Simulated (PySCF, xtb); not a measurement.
B(Cl)2(Et) (C₂H₅BCl₂), SMILES B(Cl)(Cl)CC.

GFN2-xTB in xtb at its own geometry gives an orbital gap of 4.37 eV and a dipole moment of 1.85 D.

The structure is a stationary point at B3LYP-D3(BJ)/def2-SVP. Other conformers were not sampled.

**Question.** What does PySCF with CAM-B3LYP/def2-TZVP give? (Estimate from the structure and the level; the computed values follow.)

**Answer.** gap 10.23 eV (levels -10.29 and -0.05 eV), dipole 1.53 D.
